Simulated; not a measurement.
The numbers below are computed, except where a source is named.
All-electron atom: Po in [Hg] 6p3 7s1 (not the ground configuration). Code: a radial shooting solver on a logarithmic mesh with Libxc functionals. Model: scalar-relativistic Kohn-Sham, BLYP, spin-unpolarised, spherical densities, finite nucleus; Fermi nuclear charge, rms radius 5.5628 fm.

Normalised radial functions P(r) = r R(r), r in bohr:

r              7s
0.002251   0.0195
0.003125   0.0230
0.004339   0.0259
0.006071   0.0274
0.008428   0.0256
0.01179    0.0186
0.01637    0.0051
0.02273   -0.0144
0.0318    -0.0344
0.04415   -0.0415
0.06178   -0.0209
0.08576    0.0248
0.119      0.0588
0.1666     0.0274
0.2313    -0.0551
0.3236    -0.0753
0.4492     0.0301
0.6236     0.1242
0.8727     0.0392
1.211     -0.1465
1.695     -0.2028
2.353     -0.0296
3.267      0.2493
4.571      0.4372
6.346      0.4209
8.88       0.2554
12.33      0.0955
17.11      0.0197

7s: eigenvalue -1.846 eV, 6 radial nodes at r = 0.0180, 0.0727, 0.187, 0.417, 0.937, 2.44 bohr, <r> = 6.17 bohr, 90 % of the charge inside 9.14 bohr.

Run time: the calculation behind this took 0.13 s of wall time on one thread (processor not recorded).
